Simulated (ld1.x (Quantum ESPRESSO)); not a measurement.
An all-electron radial function and its pseudo partner (Cm (Z = 96))

Columns: radius, all-electron u(r) and pseudo u(r) of the 7s shell (level -4.56 eV) of curium in the configuration [Xe] 4f14 5d10 5f7 6s2 6p6 6d1 7s2 7p0; PBEsol, scalar-relativistic, PAW scheme, ld1.x (Quantum ESPRESSO) 7.5.

```
r (bohr)  all-electron   pseudo
   0.205       -0.1099  -0.2147
   0.410        0.1287  -0.3835
   0.615        0.0996  -0.4743
   0.820       -0.1472  -0.4771
   1.025       -0.2722  -0.4032
   1.230       -0.2430  -0.2771
   1.435       -0.1235  -0.1255
   1.640        0.0282   0.0304
   1.845        0.1767   0.1770
   2.050        0.3048   0.3048
   2.255        0.4068   0.4068
   2.460        0.4825   0.4825
   2.665        0.5348   0.5348
   2.870        0.5673   0.5673
   3.075        0.5836   0.5836
   3.280        0.5870   0.5870
   3.485        0.5802   0.5802
   3.690        0.5656   0.5656
   3.895        0.5451   0.5451
   4.100        0.5204   0.5204
   4.305        0.4927   0.4927
   4.510        0.4633   0.4633
   4.715        0.4330   0.4330
   4.920        0.4025   0.4025
   5.125        0.3724   0.3724
   5.330        0.3431   0.3431
```

Question: How many radial nodes do the two functions have?

Answer: The all-electron 7s function has n − l − 1 = 6 (the table is too coarse to show those close to the nucleus); the pseudo-wave has 1, since 1 lower shell of the same l stays in the valence.

Question: At about which radius was the pseudo-wave matched?

Answer: 2.00 bohr, where the columns begin to agree (steps of 0.20 bohr).

Question: Is the pseudo-wave norm-conserving?

Answer: No, it belongs to a PAW set: the norm inside the radius is not constrained, and the difference is carried by the augmentation charge.

Time and hardware: the calculation behind this needed 1.7 s of wall time on one thread (processor not recorded).
